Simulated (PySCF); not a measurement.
Isomers of C4H15PSi3, mass 178.022 u with the commonest isotopes. Level of theory: PBE0/pcSseg-1 in PySCF (dipole) on a GFN2-xTB geometry, gas phase. One conformer each, none proved a minimum here; rigid rotors.

**Question.** Order these by rotational constant C, smallest first.
A. `[SiH3:1][CH2:2][Si@H:3]([PH2:4])[SiH2:5][CH:6]1[CH2:7][CH2:8]1` with Si1–C2–Si3–P4 -173°, C2–Si3–P4–H -170° and -77°, C2–Si3–Si5–C6 159°, Si3–Si5–C6–C7 -150°
B. `[PH2:1][SiH2:2][SiH2:3][SiH2:4][CH:5]1[CH2:6][CH2:7][CH2:8]1` with H–P1–Si2–Si3 -42° and 51°, P1–Si2–Si3–Si4 71°, Si2–Si3–Si4–C5 148°, Si3–Si4–C5–C6 70°, Si4–C5–C6–C7 132°, C5–C6–C7–C8 -11°, C6–C7–C8–C5 11°, Si4–C5–C8–C7 -131°
C. `[CH3:1][C@@H:2]1[SiH2:3][CH2:4][SiH2:5][CH2:6][Si@@H:7]1[PH2:8]` with C6–Si7–P8–H 80° and 173°, C1–C2–Si3–C4 -70°, C2–Si3–C4–Si5 -57°, Si3–C4–Si5–C6 55°, C4–Si5–C6–Si7 -52°
D. `[CH2:1]=[CH:2][CH2:3][Si@@H:4]([PH2:5])[CH:6]([SiH3:7])[SiH3:8]` with C1–C2–C3–Si4 -110°, C2–C3–Si4–P5 -51°, C3–Si4–P5–H -55° and -148°, C3–Si4–C6–Si7 56°
E. `[CH2:1]=[CH:2][CH2:3][SiH2:4][Si@@H:5]([PH2:6])[CH2:7][SiH3:8]` with C1–C2–C3–Si4 104°, C2–C3–Si4–Si5 -58°, C3–Si4–Si5–P6 46°, Si4–Si5–P6–H 144° and 52°, Si4–Si5–C7–Si8 68°

**Answer.** B (308.5 MHz), A (397.3 MHz), E (419.7 MHz), D (510.4 MHz), C (543.2 MHz).

**Question.** Order these by radius of gyration √(Σ m r²/M), largest first.
A. `[PH2:1][SiH2:2][SiH2:3][SiH2:4][CH:5]1[CH2:6][CH2:7][CH2:8]1` with H–P1–Si2–Si3 -42° and 51°, P1–Si2–Si3–Si4 71°, Si2–Si3–Si4–C5 148°, Si3–Si4–C5–C6 70°, Si4–C5–C6–C7 132°, C5–C6–C7–C8 -11°, C6–C7–C8–C5 11°, Si4–C5–C8–C7 -131°
B. `[SiH3:1][CH2:2][Si@H:3]([PH2:4])[SiH2:5][CH:6]1[CH2:7][CH2:8]1` with Si1–C2–Si3–P4 -173°, C2–Si3–P4–H -170° and -77°, C2–Si3–Si5–C6 159°, Si3–Si5–C6–C7 -150°
C. `[CH3:1][C@@H:2]1[SiH2:3][CH2:4][SiH2:5][CH2:6][Si@@H:7]1[PH2:8]` with C6–Si7–P8–H 80° and 173°, C1–C2–Si3–C4 -70°, C2–Si3–C4–Si5 -57°, Si3–C4–Si5–C6 55°, C4–Si5–C6–Si7 -52°
D. `[CH3:1][C@@H:2]1[SiH2:3][CH2:4][SiH2:5][CH2:6][Si@H:7]1[PH2:8]` with C6–Si7–P8–H -155° and -62°, C1–C2–Si3–C4 179°, C2–Si3–C4–Si5 56°, Si3–C4–Si5–C6 -53°, C4–Si5–C6–Si7 52°
E. `[CH2:1]=[CH:2][CH2:3][Si@@H:4]([PH2:5])[CH:6]([SiH3:7])[SiH3:8]` with C1–C2–C3–Si4 -110°, C2–C3–Si4–P5 -51°, C3–Si4–P5–H -55° and -148°, C3–Si4–C6–Si7 56°
F. `[CH2:1]=[CH:2][CH2:3][SiH2:4][Si@@H:5]([PH2:6])[CH2:7][SiH3:8]` with C1–C2–C3–Si4 104°, C2–C3–Si4–Si5 -58°, C3–Si4–Si5–P6 46°, Si4–Si5–P6–H 144° and 52°, Si4–Si5–C7–Si8 68°

**Answer.** A (3.090 Å), B (2.710 Å), F (2.635 Å), E (2.455 Å), D (2.411 Å), C (2.365 Å).

**Question.** Order these by rotational constant A, smallest first.
A. `[SiH3:1][CH2:2][Si@H:3]([PH2:4])[SiH2:5][CH:6]1[CH2:7][CH2:8]1` with Si1–C2–Si3–P4 -173°, C2–Si3–P4–H -170° and -77°, C2–Si3–Si5–C6 159°, Si3–Si5–C6–C7 -150°
B. `[CH3:1][C@@H:2]1[SiH2:3][CH2:4][SiH2:5][CH2:6][Si@H:7]1[PH2:8]` with C6–Si7–P8–H -155° and -62°, C1–C2–Si3–C4 179°, C2–Si3–C4–Si5 56°, Si3–C4–Si5–C6 -53°, C4–Si5–C6–Si7 52°
C. `[CH2:1]=[CH:2][CH2:3][Si@@H:4]([PH2:5])[CH:6]([SiH3:7])[SiH3:8]` with C1–C2–C3–Si4 -110°, C2–C3–Si4–P5 -51°, C3–Si4–P5–H -55° and -148°, C3–Si4–C6–Si7 56°
D. `[PH2:1][SiH2:2][SiH2:3][SiH2:4][CH:5]1[CH2:6][CH2:7][CH2:8]1` with H–P1–Si2–Si3 -42° and 51°, P1–Si2–Si3–Si4 71°, Si2–Si3–Si4–C5 148°, Si3–Si4–C5–C6 70°, Si4–C5–C6–C7 132°, C5–C6–C7–C8 -11°, C6–C7–C8–C5 11°, Si4–C5–C8–C7 -131°
E. `[CH2:1]=[CH:2][CH2:3][SiH2:4][Si@@H:5]([PH2:6])[CH2:7][SiH3:8]` with C1–C2–C3–Si4 104°, C2–C3–Si4–Si5 -58°, C3–Si4–Si5–P6 46°, Si4–Si5–P6–H 144° and 52°, Si4–Si5–C7–Si8 68°

**Answer.** C (992.9 MHz), A (1258 MHz), B (1326 MHz), E (1419 MHz), D (2700 MHz).

| SMILES | point group | Ia (u·Å²) | Ib (u·Å²) | Ic (u·Å²) | κ | μa (D) | μb (D) | μc (D) |
| --- | --- | --- | --- | --- | --- | --- | --- | --- |
| [SiH3]C[Si@H](P)[SiH2]C1CC1 | C1 | 401.61 | 941.20 | 1271.96 | -0.68 | 1.02 | 0.38 | 0.39 |
| C=CC[SiH2][Si@@H](P)C[SiH3] | C1 | 356.03 | 912.85 | 1204.13 | -0.73 | 0.41 | 0.31 | 0.79 |
| C=CC[Si@@H](P)C([SiH3])[SiH3] | C1 | 508.98 | 647.12 | 990.07 | 0.12 | 0.18 | 0.31 | 0.66 |
| C[C@@H]1[SiH2]C[SiH2]C[Si@H]1P | C1 | 381.24 | 685.51 | 1003.44 | -0.43 | 0.47 | 0.04 | 0.02 |
| P[SiH2][SiH2][SiH2]C1CCC1 | C1 | 187.17 | 1574.75 | 1637.92 | -0.99 | 2.17 | 0.55 | 0.24 |
| C[C@@H]1[SiH2]C[SiH2]C[Si@@H]1P | C1 | 357.26 | 704.22 | 930.30 | -0.60 | 0.42 | 0.18 | 0.03 |

Cost: 6 timed runs behind this (PBE0/pcSseg-1 NMR shielding; inputs of 23 atoms) needed 2.5 to 3.2 min of wall time each (median 2.9 min), on one thread of Intel Xeon at 2.5 GHz. The hosts were shared with other jobs, which can slow a run.
